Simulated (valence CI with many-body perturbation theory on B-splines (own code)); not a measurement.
# Level structure of Fr LXXX

Computed by valence CI with perturbative core correlation (CI+MBPT): six valence electrons over a frozen Dirac-Fock core [He], a basis of 9 s, 9 p, 8 d, 6 f, 3 g, 1 h functions for each j, with the one-electron correlation potential Σ1 (screened to all orders), the two-electron term Σ2, the three-electron term Σ3, Breit, model QED; selected single and double excitations, second order for the rest, scaled by the run's own slope (own B-spline code, finite nucleus).

No measured spectrum was set against this ion. As an estimate, large intervals hold to a few tenths of a per cent, small ones and those within an open d or f shell to about a per cent. Among the levels kept, up to 1900 cm⁻¹ of a level comes from second order outside the variational space, and about a tenth of that is noise between levels of different J, which matters for small intervals.

Levels 46 to 50 of 50, with energies above the lowest level, (2s^2 2p1/2^2 2p3/2^2) J=2. "Leading %" is the weight of the configuration and term that name the level; weights of strongly mixed levels are sums over their largest components and can fall short, and the name can then belong to a minority configuration. In the jj column 3d3/2^4 stands for four electrons in 3d with j = 3/2. Lifetimes count E1, E2, E3, M1 and M2 decay at the calculated energies, and are blank where another channel may lead or the interval is too uncertain; long ones can be off by a factor of two.

```tsv
No.	Configuration	Term	J	E (eV)	Leading %	Lifetime	Leading jj
46	2s 2p4 3s	1S	0	15573	65	3.24 fs	2s 2p1/2^2 2p3/2^2 3s (100 %)
47	2s 2p4 3p	3P°	1	15687	50	927 as	2s 2p1/2^2 2p3/2^2 3p1/2 (100 %)
48	2s 2p4 3p	3P°	1	15688	33	871 as	2s 2p1/2^2 2p3/2^2 3p1/2 (100 %)
49	2s 2p4 3p	3P°	0	15689	77	17.0 fs	2s 2p1/2^2 2p3/2^2 3p1/2 (100 %)
50	2s 2p4 3p	3D°	2	15689	30	1.37 fs	2s 2p1/2^2 2p3/2^2 3p1/2 (100 %)
```

Where two levels of one J and parity lie close, their mixing, g and order are uncertain.

Time and hardware: the run behind this took 4.7 min of wall time on one thread of Intel Xeon at 2.3 GHz. The host was shared with other jobs.
